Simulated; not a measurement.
All-electron atom: Li+ in 1s1 2p1 (not the ground configuration). All-electron calculation, non-relativistic Kohn-Sham, HCTH/407, spin-polarised, spherical densities, point nucleus; open shells are filled with parallel spins first. Program: a radial shooting solver on a logarithmic mesh with Libxc functionals.

Radial electron density D(r) = 4 pi r^2 rho(r):

r (bohr)  D(r) (e/bohr)
0.03706          0.1170
0.0408           0.1387
0.04491          0.1639
0.04983          0.1959
0.05485          0.2304
0.06038          0.2700
0.067            0.3195
0.07375          0.3718
0.08118          0.4309
0.09007          0.5029
0.09915          0.5771
0.1091           0.6585
0.1211           0.7547
0.1333           0.8499
0.1467           0.9501
0.1628            1.062
0.1792            1.167
0.1973            1.269
0.2189            1.373
0.241             1.459
0.2652            1.530
0.2943            1.586
0.324             1.613
0.3566            1.612
0.3957            1.579
0.4356            1.518
0.4794            1.429
0.532             1.305
0.5856            1.173
0.6446            1.031
0.7153           0.8779
0.7873           0.7456
0.8667           0.6303
0.9616           0.5307
1.059            0.4650
1.165            0.4240
1.293            0.4035
1.423            0.4006
1.567            0.4056
1.738            0.4117
1.913            0.4112
2.106            0.3996
2.337            0.3719
2.572            0.3321
2.832            0.2813
3.142            0.2197
3.459            0.1636
3.807            0.1142
4.224           0.07208
4.65            0.04426
5.119           0.02556
5.68            0.01305
6.252          0.006421
6.882          0.002842
7.636          0.001019
8.405         0.0003412

D(r) has 2 maxima, at r = 0.340, 1.81 bohr, and minima at 1.39 bohr, inside which lie 1.17 electrons.

Timing: the calculation behind this took 0.06 s (wall time) on one thread (processor not recorded).
